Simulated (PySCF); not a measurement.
Gas-phase reaction: 4 InH + C4H8 (1-butene) + 4 C2H6 = 4 In(CH3)3

Method: PySCF energies plus ideal-gas RRHO corrections (1 bar). S°(298 K) at PBE0/def2-TZVP differs from the NASA 1993 table for C4H8 (1-butene) (-15 J/mol/K); whether the harmonic model or the table's entry is off was not settled. † marks an energy on the PBE0/def2-TZVP geometry and frequencies; other levels use their own. All species are closed-shell singlets. B3LYP is the form with VWN-RPA correlation. In: scalar-relativistic def2 core potential, no spin-orbit coupling. Methyl groups turn as free rotors in In(CH3)3. InH: computed as isolated molecules; such fragments, hydroxides, amides, oligomers or adducts are transient or little studied in the gas. The harmonic model lacks anharmonicity and excited electronic states, which grow with temperature; levels with a mode under 35 cm⁻¹ are left out. Internal rotation in C4H8 (1-butene), C2H6 is treated as a harmonic vibration of one conformer, which makes the entropy rough. Soft modes under 120 cm⁻¹ make the harmonic entropy rough for In(CH3)3.

| level | ΔE electronic, kJ | ΔH°(298 K), kJ | ΔS°(298 K), J/K | ΔG°(800 K), kJ |
|---|---|---|---|---|
| B3LYP/def2-TZVP† | -20 | -26 | -550 | 399 |
| BLYP/def2-TZVP† | 14 | 8 | -550 | 433 |
| PBE/def2-SVP | -40 | -43 | -542 | 375 |
| PBE0/def2-TZVP | -141 | -147 | -550 | 278 |
| r2SCAN/def2-TZVP† | -187 | -193 | -550 | 232 |
ΔH° is lowest at r2SCAN/def2-TZVP† and highest at BLYP/def2-TZVP†. No reference value is set beside these.
